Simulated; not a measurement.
Si-C bond lengths (Å) of neutral closed-shell molecules, written as SMILES: in each the longest such bond at B3LYP-D3(BJ)/def2-TZVP, beside the same bond after optimisation at B3LYP/LANL2DZ from that structure, whose symmetry is kept, so that a structure may be a saddle point there. LANL2DZ carries core potentials. B3LYP-D3(BJ)/def2-TZVP serves to compare with and is no measurement.

The rows were drawn at random among computed neutral closed-shell members with both values; the withheld row is one of them. Species whose geometry shows other bonds than their SMILES are left out. Runs that failed or changed their bonding are left out, and none for the size of its difference.

```csv
species,B3LYP/LANL2DZ (x),B3LYP-D3(BJ)/def2-TZVP (y)
[SiH3]c1cscc1 [thiophen-3-ylsilane],1.882,1.861
OB(O[SiH](C)C)O [dimethylsilyloxyboronic acid],1.891,1.874
"ClC1(Cl)C[SiH2]C1 [3,3-dichlorosiletane]",1.930,1.902
C[SiH2]O[SiH](Cl)Cl [dichloro(methylsilyloxy)silane],1.880,1.861
OB([SiH2]C)O [methylsilylboronic acid],1.909,1.889
```

Q: Fit y = a + b·x by least squares, and use it for CC(C)(C)[SiH3] [tert-butylsilane], where B3LYP/LANL2DZ gives 1.926 Å.

A: Means: x 1.89840, y 1.87740. Sums about the means: Sxx 0.0017732, Sxy 0.0014962. Slope b = Sxy/Sxx = 0.8438, intercept a = mean y - b·mean x = 0.2755; the rows scatter about the line by 0.0023 (root mean square), r² = 0.98. A constant shift would give 1.905 Å. Prediction for CC(C)(C)[SiH3] [tert-butylsilane]: 1.901 Å. The length at B3LYP-D3(BJ)/def2-TZVP is 1.897 Å, so the fit misses by +0.004 Å, against +0.029 Å without it. The fit is meant for species like these alone.
